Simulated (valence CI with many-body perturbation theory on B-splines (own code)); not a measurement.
The numbers below are computed, except where a source is named.
## Energy levels of Fr66+

Level of theory: configuration interaction combined with many-body perturbation theory (CI+MBPT): three valence electrons over a frozen Dirac-Fock core [Ar], a basis of 9 s, 9 p, 10 d, 8 f, 5 g, 3 h, 1 i functions for each j, with the one-electron correlation potential Σ1, the two-electron term Σ2, the three-electron term Σ3, Breit, model QED; selected CI, second order for the rest (own B-spline code, finite nucleus).

The last digits are not significant, and no measured levels were compared; by estimate large intervals hold to a few tenths of a per cent, small ones and those within an open d or f shell to about a per cent. The list stops below the first excitations out of the core. Only levels of the ground parity were solved; by the run's estimate the other parity begins above the list, which can be wrong where configurations are misplaced.

Levels 1 to 7 of 7, with energies above the lowest level, (3d3/2^3) J=3/2. "Leading %" is the weight of the configuration and term that name the level; weights of strongly mixed levels are sums over their largest components and can fall short. In the jj column 3d3/2^4 stands for four electrons in 3d with j = 3/2.

```tsv
No.	Configuration	Term	J	E (cm⁻¹)	Leading %	Second component	g	Leading jj
1	3d³	²D	3/2	0	42	39 % 3d³ ⁴F	0.744	3d3/2^3 (100 %)
2	3d³	⁴F	5/2	1195300	79	19 % 3d³ ²D	1.052	3d3/2^2 3d5/2 (100 %)
3	3d³	⁴P	3/2	1254900	38	34 % 3d³ ⁴F	1.144	3d3/2^2 3d5/2 (100 %)
4	3d³	²H	9/2	1284800	49	41 % 3d³ ²G	1.016	3d3/2^2 3d5/2 (100 %)
5	3d³	²G	7/2	1294700	51	26 % 3d³ ⁴F	1.021	3d3/2^2 3d5/2 (99 %)
6	3d³	⁴P	1/2	1308700	56	44 % 3d³ ²P	1.765	3d3/2^2 3d5/2 (100 %)
7	3d³	²D	5/2	1554700	51	25 % 3d³ ²F	1.196	3d3/2^2 3d5/2 (99 %)
```

The ionisation energy to 3d² ³F2 of the next ion comes out as 7670.3 eV (NIST: 7670 ± 40 eV (theoretical)). All 7 levels together are meant to be complete up to 2329000 cm⁻¹.

Time and hardware: the run behind this took 27 s on one thread of Arm Neoverse V2. The host was shared with other jobs.
